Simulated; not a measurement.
Harmonic frequencies (cm⁻¹) at PBE0-D4/def2-TZVP from the program: 43, 121, 162, 229, 234, 306, 417, 510, 596, 879, 924, 974, 996, 1085, 1187, 1250, 1324, 1386, 1408, 1474, 1483, 1494, 1498, 3008, 3020, 3034, 3083, 3099, 3116, 3124.

Each molecule was computed in one conformer, which needn't be the lowest.

(1) Which molecule is it?
A. `[SiH3]/C=C\CCl`
B. `CC(C)[Si]Cl`
C. `C[C@H]1[SiH2][C@@H]1Cl`
D. `CC(C)[Si]F`

Results:

(1) B.

Wall-clock times of runs on species here: PBE0-D4/def2-TZVP vibrational analysis (4 runs), 2.7 to 11 min each. They ran on 4 threads of Arm Neoverse V1 or Arm Neoverse V2 (where recorded). Some shared hosts; development build.
